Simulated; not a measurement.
Born–Oppenheimer molecular dynamics of CH6BNSi (10 atoms, charge 0, multiplicity 1). It starts at the highest image of a converged band. Of that band: Neighbouring images differ by up to 1.4 eV, so the band resolves the path poorly. A vibrational analysis at the climbing image gives one clearly imaginary mode, 916i cm⁻¹: a first-order saddle point.

The calculation used UKS PBE-D4/STO-3G.

```
ensemble                      : NVE (velocity Verlet)
time step                     : 0.5 fs
steps asked                   : 200
starting velocities drawn for : 100 K
seed                          : 3686
```

Frames 1 fs apart, positions in Å, forces in eV/Å.

Velocities at 50.0 fs (Å/ps):

```
N -2.72 6.78 7.45
C 9.54 -6.37 -9.89
B 9.41 -8.23 -0.90
Si -2.55 0.73 0.78
H -0.37 0.81 -14.10
H -10.30 12.03 2.13
H -43.03 -44.92 11.43
H -27.93 42.71 29.85
H -32.10 24.28 -64.74
H 8.04 14.56 37.64
```

```xyz
10
Properties=species:S:1:pos:R:3:forces:R:3 time_fs=50.0 energy_less_start_eV=-1.024 T=1091
N -1.643 -0.477 -0.975 2.32 -0.37 2.07
C -0.694 -0.752 0.096 -0.95 0.26 -1.56
B 0.664 -0.203 0.308 -1.23 -0.06 2.24
Si 1.638 1.376 0.440 -0.43 -0.29 -0.25
H -1.537 0.332 -1.592 0.25 0.83 -0.55
H -2.507 -1.001 -1.097 -1.09 -0.77 -0.01
H 1.145 -0.764 1.290 0.63 -0.23 -1.47
H -1.056 -1.665 0.664 0.23 0.77 -0.35
H 1.496 2.724 1.028 -0.42 -0.09 -0.57
H 3.047 1.117 0.540 0.69 -0.05 0.44
10
Properties=species:S:1:pos:R:3:forces:R:3 time_fs=51.0 energy_less_start_eV=-1.098 T=1162
N -1.645 -0.471 -0.967 1.85 -0.10 1.46
C -0.685 -0.758 0.085 -1.11 0.72 -1.51
B 0.673 -0.211 0.308 -1.23 -0.21 2.34
Si 1.635 1.377 0.441 -0.08 -0.49 -0.27
H -1.536 0.336 -1.609 0.26 0.30 -0.16
H -2.522 -0.992 -1.094 -0.61 -0.52 0.10
H 1.105 -0.810 1.294 0.76 -0.02 -1.52
H -1.083 -1.619 0.692 0.25 0.41 -0.31
H 1.462 2.747 0.961 -0.39 -0.12 -0.56
H 3.058 1.131 0.579 0.31 0.04 0.44
10
Properties=species:S:1:pos:R:3:forces:R:3 time_fs=52.0 energy_less_start_eV=-1.165 T=1226
N -1.645 -0.464 -0.958 1.04 0.12 0.64
C -0.676 -0.764 0.073 -1.19 1.13 -1.39
B 0.681 -0.219 0.310 -1.23 -0.26 2.25
Si 1.633 1.377 0.442 0.31 -0.67 -0.26
H -1.533 0.343 -1.626 0.22 -0.32 0.32
H -2.543 -0.989 -1.091 0.18 -0.09 0.24
H 1.072 -0.856 1.284 0.91 0.10 -1.42
H -1.107 -1.569 0.717 0.25 0.05 -0.23
H 1.424 2.770 0.888 -0.35 -0.20 -0.55
H 3.072 1.146 0.623 -0.15 0.15 0.40
10
Properties=species:S:1:pos:R:3:forces:R:3 time_fs=53.0 energy_less_start_eV=-1.207 T=1268
N -1.645 -0.458 -0.948 0.28 0.25 -0.09
C -0.669 -0.768 0.061 -1.22 1.40 -1.16
B 0.688 -0.228 0.314 -1.21 -0.18 1.97
Si 1.630 1.378 0.442 0.64 -0.79 -0.22
H -1.528 0.347 -1.641 0.18 -0.77 0.67
H -2.562 -0.986 -1.086 0.87 0.30 0.36
H 1.048 -0.901 1.260 1.07 0.14 -1.17
H -1.129 -1.519 0.740 0.26 -0.25 -0.17
H 1.383 2.791 0.810 -0.28 -0.33 -0.54
H 3.085 1.162 0.671 -0.58 0.24 0.34
10
Properties=species:S:1:pos:R:3:forces:R:3 time_fs=54.0 energy_less_start_eV=-1.250 T=1309
N -1.645 -0.451 -0.939 -0.20 0.32 -0.56
C -0.663 -0.772 0.047 -1.26 1.49 -0.76
B 0.693 -0.237 0.320 -1.18 0.02 1.54
Si 1.628 1.378 0.443 0.82 -0.86 -0.19
H -1.520 0.344 -1.649 0.16 -0.91 0.77
H -2.573 -0.980 -1.077 1.22 0.49 0.43
H 1.035 -0.945 1.225 1.21 0.08 -0.79
H -1.149 -1.471 0.762 0.32 -0.44 -0.20
H 1.339 2.808 0.726 -0.18 -0.50 -0.50
H 3.091 1.181 0.722 -0.91 0.32 0.26
10
Properties=species:S:1:pos:R:3:forces:R:3 time_fs=55.0 energy_less_start_eV=-1.313 T=1370
N -1.645 -0.444 -0.930 -0.33 0.33 -0.72
C -0.657 -0.774 0.033 -1.29 1.44 -0.20
B 0.698 -0.246 0.328 -1.10 0.31 1.03
Si 1.626 1.377 0.443 0.82 -0.88 -0.19
H -1.512 0.333 -1.651 0.17 -0.74 0.58
H -2.573 -0.970 -1.064 1.14 0.44 0.42
H 1.033 -0.988 1.183 1.32 -0.04 -0.36
H -1.165 -1.427 0.781 0.43 -0.53 -0.33
H 1.293 2.821 0.638 -0.07 -0.70 -0.43
H 3.090 1.202 0.775 -1.09 0.36 0.18
10
Properties=species:S:1:pos:R:3:forces:R:3 time_fs=56.0 energy_less_start_eV=-1.385 T=1439
N -1.645 -0.436 -0.921 -0.09 0.32 -0.57
C -0.653 -0.776 0.018 -1.29 1.31 0.47
B 0.701 -0.254 0.336 -0.97 0.59 0.55
Si 1.624 1.377 0.443 0.64 -0.88 -0.24
H -1.501 0.314 -1.647 0.21 -0.30 0.13
H -2.562 -0.956 -1.047 0.64 0.18 0.35
H 1.043 -1.032 1.137 1.35 -0.14 0.01
H -1.177 -1.388 0.797 0.56 -0.59 -0.49
H 1.247 2.827 0.546 0.06 -0.88 -0.32
H 3.078 1.227 0.831 -1.12 0.39 0.11
10
Properties=species:S:1:pos:R:3:forces:R:3 time_fs=57.0 energy_less_start_eV=-1.438 T=1490
N -1.645 -0.429 -0.913 0.39 0.39 -0.27
C -0.650 -0.776 0.004 -1.18 1.16 1.14
B 0.704 -0.262 0.345 -0.74 0.74 0.21
Si 1.623 1.376 0.444 0.30 -0.87 -0.36
H -1.489 0.292 -1.641 0.26 0.23 -0.44
H -2.545 -0.941 -1.027 -0.16 -0.23 0.23
H 1.067 -1.076 1.091 1.26 -0.13 0.20
H -1.185 -1.355 0.809 0.66 -0.67 -0.63
H 1.202 2.825 0.451 0.19 -1.02 -0.17
H 3.055 1.256 0.887 -0.99 0.40 0.09
10
Properties=species:S:1:pos:R:3:forces:R:3 time_fs=58.0 energy_less_start_eV=-1.465 T=1517
N -1.645 -0.421 -0.905 0.86 0.59 -0.10
C -0.648 -0.775 -0.009 -0.92 1.02 1.75
B 0.706 -0.270 0.354 -0.39 0.69 0.06
Si 1.621 1.375 0.444 -0.16 -0.89 -0.55
H -1.474 0.273 -1.640 0.27 0.60 -0.89
H -2.529 -0.927 -1.004 -0.95 -0.62 0.11
H 1.102 -1.122 1.048 1.03 0.08 0.21
H -1.185 -1.328 0.814 0.68 -0.78 -0.69
H 1.158 2.813 0.355 0.31 -1.09 0.00
H 3.023 1.288 0.944 -0.74 0.40 0.10
10
Properties=species:S:1:pos:R:3:forces:R:3 time_fs=59.0 energy_less_start_eV=-1.490 T=1541
N -1.644 -0.413 -0.897 0.94 0.89 -0.32
C -0.646 -0.774 -0.021 -0.51 0.90 2.24
B 0.708 -0.277 0.363 0.07 0.45 0.02
Si 1.620 1.373 0.444 -0.66 -0.95 -0.80
H -1.456 0.260 -1.647 0.18 0.60 -0.97
H -2.522 -0.919 -0.981 -1.27 -0.73 0.02
H 1.148 -1.167 1.005 0.66 0.45 0.10
H -1.179 -1.309 0.813 0.61 -0.93 -0.63
H 1.117 2.790 0.258 0.41 -1.08 0.18
H 2.984 1.325 1.002 -0.43 0.40 0.16
10
Properties=species:S:1:pos:R:3:forces:R:3 time_fs=60.0 energy_less_start_eV=-1.516 T=1566
N -1.643 -0.404 -0.889 0.44 1.14 -0.94
C -0.645 -0.771 -0.031 0.02 0.79 2.56
B 0.710 -0.283 0.372 0.58 0.13 0.00
Si 1.618 1.371 0.443 -1.11 -1.06 -1.06
H -1.437 0.251 -1.663 -0.03 0.26 -0.63
H -2.527 -0.918 -0.957 -0.92 -0.46 -0.03
H 1.199 -1.208 0.964 0.22 0.86 -0.02
H -1.168 -1.299 0.806 0.45 -1.10 -0.47
H 1.080 2.757 0.163 0.47 -0.98 0.36
H 2.940 1.365 1.062 -0.13 0.41 0.23
10
Properties=species:S:1:pos:R:3:forces:R:3 time_fs=61.0 energy_less_start_eV=-1.515 T=1564
N -1.641 -0.394 -0.882 -0.39 1.23 -1.69
C -0.644 -0.769 -0.039 0.58 0.69 2.73
B 0.712 -0.289 0.381 1.07 -0.15 -0.06
Si 1.616 1.369 0.443 -1.41 -1.22 -1.27
H -1.418 0.246 -1.685 -0.29 -0.20 -0.09
H -2.541 -0.922 -0.934 -0.15 0.06 -0.09
H 1.253 -1.240 0.923 -0.22 1.20 -0.06
H -1.152 -1.299 0.794 0.26 -1.24 -0.27
H 1.048 2.716 0.072 0.50 -0.79 0.50
H 2.896 1.409 1.124 0.06 0.43 0.28
```

Of the whole run (100 fs, mean temperature of the second half 1301 K): The conserved energy stayed within 0.15 meV per atom of its start (net change -0.025 meV per atom), so the integration is sound. The system heated up, since it started high on the potential surface and ran downhill. A run of 0.1 ps of so small a system gives no equilibrium averages. The orbitals stay closed-shell, which can raise the energy where a bond breaks towards radicals; this wasn't checked here. Limits of this set-up: minimal basis.

The run took 8 min on 1 thread of Arm Neoverse V1 (shared host), peak memory 0.11 GiB.
